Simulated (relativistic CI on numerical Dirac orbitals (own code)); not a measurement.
# Inner-shell lines of Fm⁷⁴⁺

Method of calculation: Dirac-Coulomb-Breit CI, separate exchange-only KLI orbitals for each configuration, model QED (radiative potential, 1s self-energy scaled to tabulated hydrogen-like ionisation energies), valence Slater integrals scaled by 0.85 (own radial code, finite nucleus).

Configurations in the expansion (outside the closed core 1s2 2s2 3s2 3p6): 2p6 3d8, 2p5 3d9, 2p5 3d8 4s, 2p5 3d8 4d. Levels of other configurations are missing.

The table holds the strongest lines. The upper levels have an inner-shell vacancy. Auger decay, open to those above the ionisation limit, is not computed, and radiative decays to configurations outside the model are missing too. Absolute energies can be off by a few tenths of a per cent, and at this charge the scaling can make term splittings too narrow, so close lines can change order. LS names give the leading component, which can be well under half, for lower levels too. Brackets number the levels in order of energy.

```csv
λ (Å),Upper,Lower,A (s⁻¹),gA (s⁻¹)
0.74313,2p5 3d9 1D°_2 [11],2p6 3d8 1D_2 [2],4.65e+15,2.33e+16
0.743112,2p5 3d9 3F°_4 [10],2p6 3d8 3F_4 [1],2.00e+15,1.80e+16
0.742491,2p5 3d9 3F°_3 [15],2p6 3d8 1G_4 [6],5.08e+15,3.55e+16
0.74206,2p5 3d9 3P°_1 [16],2p6 3d8 3P_2 [5],4.21e+15,1.26e+16
0.742053,2p5 3d9 3D°_2 [14],2p6 3d8 3F_3 [4],4.42e+15,2.21e+16
0.741985,2p5 3d9 3D°_3 [12],2p6 3d8 3F_4 [1],7.43e+15,5.20e+16
0.741746,2p5 3d9 1P°_1 [13],2p6 3d8 1D_2 [2],3.67e+15,1.10e+16
0.587005,2p5 3d8 4d 3D°_3 [131],2p6 3d8 3F_4 [1],1.23e+15,8.63e+15
0.586619,2p5 3d8 4d 1F°_3 [265],2p6 3d8 1G_4 [6],1.27e+15,8.86e+15
0.58649,2p5 3d8 4d 1H°_5 [270],2p6 3d8 1G_4 [6],1.17e+15,1.29e+16
0.586474,2p5 3d8 4d 3D°_3 [148],2p6 3d8 1D_2 [2],1.62e+15,1.13e+16
0.586429,2p5 3d8 4d 1G°_4 [272],2p6 3d8 1G_4 [6],1.62e+15,1.46e+16
0.586362,2p5 3d8 4d 3D°_3 [271],2p6 3d8 3P_2 [5],1.31e+15,9.19e+15
0.586336,2p5 3d8 4d 3G°_5 [142],2p6 3d8 3F_4 [1],1.11e+15,1.22e+16
0.586243,2p5 3d8 4d 3F°_3 [260],2p6 3d8 3F_3 [4],1.26e+15,8.80e+15
0.5862,2p5 3d8 4d 3F°_2 [322],2p6 3d8 3F_2 [8],2.37e+15,1.19e+16
0.586155,2p5 3d8 4d 3G°_3 [323],2p6 3d8 3F_2 [8],2.33e+15,1.63e+16
0.586033,2p5 3d8 4d 3H°_5 [280],2p6 3d8 1G_4 [6],9.45e+14,1.04e+16
0.557822,2p5 3d9 3P°_2 [328],2p6 3d8 3P_1 [7],2.48e+15,1.24e+16
0.557697,2p5 3d9 3F°_3 [329],2p6 3d8 1G_4 [6],5.36e+15,3.75e+16
0.557624,2p5 3d9 3P°_2 [328],2p6 3d8 3P_2 [5],3.21e+15,1.61e+16
0.55748,2p5 3d9 3F°_2 [330],2p6 3d8 3F_2 [8],4.14e+15,2.07e+16
0.557303,2p5 3d9 3P°_2 [328],2p6 3d8 3F_3 [4],2.58e+15,1.29e+16
0.557271,2p5 3d9 3F°_3 [329],2p6 3d8 3F_3 [4],2.29e+15,1.60e+16
0.556995,2p5 3d9 3D°_1 [331],2p6 3d8 3F_2 [8],6.90e+15,2.07e+16
0.461971,2p5 3d8 4d 3F°_2 [377],2p6 3d8 1D_2 [2],1.84e+15,9.18e+15
0.461971,2p5 3d8 4d 3D°_3 [369],2p6 3d8 3F_4 [1],1.68e+15,1.17e+16
0.461943,2p5 3d8 4d 3G°_5 [370],2p6 3d8 3F_4 [1],1.51e+15,1.66e+16
0.461922,2p5 3d8 4d 3D°_3 [378],2p6 3d8 1D_2 [2],1.80e+15,1.26e+16
0.461921,2p5 3d8 4d 3F°_4 [371],2p6 3d8 3F_4 [1],1.71e+15,1.54e+16
0.461895,2p5 3d8 4d 3G°_4 [411],2p6 3d8 3F_3 [4],1.19e+15,1.07e+16
0.461745,2p5 3d8 4d 3I°_5 [427],2p6 3d8 1G_4 [6],1.38e+15,1.52e+16
0.461594,2p5 3d8 4d 3G°_4 [431],2p6 3d8 1G_4 [6],1.14e+15,1.02e+16
0.461572,2p5 3d8 4d 3F°_2 [479],2p6 3d8 3F_2 [8],1.75e+15,8.73e+15
0.461484,2p5 3d8 4d 3G°_3 [481],2p6 3d8 3F_2 [8],1.38e+15,9.65e+15
```

The run behind this needed 1.8 s of wall time on one thread (processor not recorded).
